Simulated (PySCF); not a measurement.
**Removing the step error of a finite difference**

System: HClOPb (SMILES [OH][Pb][Cl]), singlet, geometry from GFN2-xTB (such geometries of metal compounds can be far from the true shape) (core potentials on Pb). Level: CAMB3LYP/def2-SVP, polarisability run with PySCF. Sums are taken with unrounded values, so a last digit can differ.

Second differences of the energy in a field along z gave a polarisability along z of 49.194 bohr³ at step 0.02 and 49.610 bohr³ at step 0.05 (atomic units).

Q: Extrapolate to zero step.

A: The leading error of a symmetric difference goes as h², so A(h) = A0 + c h². Then c = (49.610 - (49.194))/(0.05² - 0.02²) = 198 (atomic units) and A0 = 49.194 - c × 0.02² = 49.115 bohr³. The analytic value from the same program and level is 49.112 bohr³: the smaller step missed it by 0.082, the extrapolation by 0.003.
